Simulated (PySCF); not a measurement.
H6Al2O4, singlet, at the geometry of the source list. Base run: CAMB3LYP/STO-3G (PySCF).

PySCF was given this input:
```python
from pyscf import gto, scf, dft

mol = gto.M(
    atom='''
Al    1.266300   -0.061900   -0.022200
Al   -1.271500    0.060800    0.027000
H    -0.057300    1.227500    0.023900
O     2.015800   -0.002900    1.430800
H     2.377700    0.039300    2.300900
O     1.953600    0.017400   -1.505100
H     2.259000    0.035900   -2.398000
H     0.053000   -1.223800   -0.006600
O    -1.977700   -0.035400    1.499800
H    -2.267600   -0.076500    2.397300
O    -2.010000    0.016000   -1.432300
H    -2.341300    0.003600   -2.315500
''',
    basis='sto-3g',
    charge=0,
    spin=0,
    verbose=5,
)

mf = dft.RKS(mol)
mf.xc = 'camb3lyp'
mf.kernel()
```

Each row names what was changed in the base input (with any setting that the change needs).

| change | ΔE vs base (kcal/mol) | <S^2> | SCF cycles | outcome |
|---|---|---|---|---|
| base | 0.000 | 0.000 | 9 | converged |
| reference = unrestricted | 0.000 | 0.000 | 9 | converged |
| charge = 2; multiplicity = 1 | 432.7 | 0.000 | 42 | converged |
| charge = 1; multiplicity = 4 | - | - | 50 | not converged |
| charge = -1; multiplicity = 2 | 171.6 | 0.754 | 9 | converged |
| charge = 1; multiplicity = 2; reference = restricted open-shell | 129.4 | 0.750 | 46 | converged |
| charge = 0; multiplicity = 5 | - | - | 50 | not converged |
| charge = 0; multiplicity = 3 | 156.7 | 2.005 | 25 | converged |
| charge = 1; multiplicity = 2 | 126.3 | 0.760 | 27 | converged |

Open shells are given as the SCF converged; they aren't shown to be the lowest states, and a large step between rows can be another state.

All states are at the same geometry, so the differences are vertical. Another spin state of an ion may lie lower. Anions depend strongly on diffuse functions, and one that lies above the neutral species isn't bound at this level. A row whose <S^2> is well above S(S+1) is a mixture of spin states.
